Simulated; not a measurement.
Values are calculated unless marked as measured or tabulated.
All-electron atom: the americium ion Am88+ in [He] 2s2 2p3. Level of theory: Dirac Kohn-Sham, relativistic LDA (MacDonald-Vosko exchange, VWN5 correlation), spin-unpolarised, spherical densities, finite nucleus; open shells fill j = l - 1/2 first; Fermi nuclear charge, rms radius 5.9048 fm (a radial shooting solver on a logarithmic mesh with Libxc functionals).

Normalised radial functions P(r) = r R(r) (large component), r in bohr:

```
   r/bohr * 1s1/2, o 2p1/2, + 2p3/2 (the largest magnitude, 7.11, reaches the edge; | marks zero, & curves that meet)
0.0007715 +o                  *
0.0009274 + o                   *
 0.001115 + o                      *
  0.00134 + o                         *
 0.001624 +  o                            *
 0.001952 |+ o                               *
 0.002346 |+  o                                  *
  0.00282 |+   o                                    *
 0.003417 | +   o                                       *
 0.004107 | +    o                                         *
 0.004936 |  +    o                                           *
 0.005981 |   +     o                                           *
  0.00719 |     +     o                                          *
 0.008642 |       +      o                                       *
  0.01039 |         +       o                                  *
  0.01259 |            +       o                            *
  0.01513 |               +       o                    *
  0.01819 |                   +       o         *
  0.02186 |                       +      &
  0.02649 |                      *    +    o
  0.03184 |               *              +  o
  0.03827 |         *                     + o
    0.046 |     *                        o+
  0.05574 |  *                       o  +
    0.067 |*                   o   +
  0.08053 *              o   +
  0.09758 *        o   +
   0.1173 *    o +
    0.141 * o +
   0.1695 *&
```

1s1/2: eigenvalue -135113 eV, 0 radial nodes, <r> = 0.0131 bohr, 90 % of the charge inside 0.0243 bohr. 2p1/2: eigenvalue -32934 eV, 0 radial nodes, <r> = 0.0423 bohr, 90 % of the charge inside 0.0716 bohr. 2p3/2: eigenvalue -28225 eV, 0 radial nodes, <r> = 0.0523 bohr, 90 % of the charge inside 0.0845 bohr.

Cost: the calculation behind this took 0.03 s of wall time on one thread (processor not recorded).
